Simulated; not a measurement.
Someone proposes this structure and relaxes it. GeH2, multiplicity 5.

```xyz
3

Ge     0.0108    -0.0128     0.7811
H     -0.0118    -1.1001    -0.3914
H      0.0010     1.1128    -0.3897
```
Charge 0, spin multiplicity 5.

### Question
Describe the outcome of relaxing it with PBE0/def2-TZVP, unrestricted.

### Answer
After 20 energy evaluations the energy has fallen by 61.6 kcal/mol and it ends as separated GeH + H (closest contact H2···H3 3.7 Å), SMILES [GeH].[H]. Against the intended bonding: No longer counted as bonds: Ge1–H3 (1.62 → 5.24 Å). The end point (Cs): shallow minimum of a very loose contact (lowest mode 20 cm⁻¹).

Final geometry:
```xyz
3

Ge     0.0176    -1.3366     1.8190
H      0.0018    -0.6591     0.4003
H     -0.0194     1.9956    -2.2193
```

At this level the state lies 113.7 kcal/mol above the end found at multiplicity 1. At the end point <S²> = 6.00. Which piece holds the spin is not read from the run. Distances between the pieces and their soft modes are only loosely converged. Bonds are judged by distance (1.2 times the sum of covalent radii, 1.32 for bridging hydrogen, 1.5 where pieces are held stiffly; atoms across a flat four-ring of two O, N, S or halogen bridges, and doubly bridged s-block atoms, are not joined).
